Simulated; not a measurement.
All-electron atom: neutral flerovium in [Rn] 5f14 6d8 7s2 7p2 7d2 (a chosen configuration; the ground configuration is not known). Calculated with a radial shooting solver on a logarithmic mesh with Libxc functionals: Dirac Kohn-Sham, PBE, spin-unpolarised, spherical densities, point nucleus; open shells fill j = l - 1/2 first.

Normalised radial functions P(r) = r R(r) (large component), r in bohr:

r	5f7/2	7d3/2	7d5/2
0.0008759	0.0000	0.0000	0.0000
0.001473	0.0000	0.0000	0.0000
0.002478	0.0000	0.0001	0.0000
0.004135	0.0000	0.0004	0.0002
0.006956	0.0001	0.0012	0.0006
0.0117	0.0010	0.0037	0.0023
0.01952	0.0060	0.0104	0.0076
0.03284	0.0325	0.0252	0.0205
0.05523	0.1428	0.0417	0.0378
0.09216	0.4393	0.0236	0.0272
0.155	0.7794	-0.0447	-0.0364
0.2607	0.3020	-0.0212	-0.0286
0.4351	-1.0141	0.0819	0.0749
0.7318	-1.2312	-0.0434	-0.0238
1.231	-0.4244	-0.1339	-0.1339
2.054	-0.0449	0.0759	0.0364
3.455	-0.0009	0.3322	0.2934
5.811	0.0000	0.4087	0.4057
9.697	0.0000	0.2306	0.2509
16.31	0.0000	0.0422	0.0516

5f7/2: eigenvalue -106.43 eV, 1 radial node at r = 0.296 bohr, <r> = 0.682 bohr, 90 % of the charge inside 1.02 bohr. 7d3/2: eigenvalue -1.176 eV, 4 radial nodes at r = 0.112, 0.285, 0.654, 1.79 bohr, <r> = 6.45 bohr, 90 % of the charge inside 9.88 bohr. 7d5/2 (empty): eigenvalue -1.051 eV, 4 radial nodes at r = 0.118, 0.298, 0.685, 1.91 bohr, <r> = 6.84 bohr, 90 % of the charge inside 10.4 bohr.

Timing: the calculation behind this took 0.36 s of wall time on one thread of Arm Neoverse N1. The host was shared with other jobs, which can slow a run.
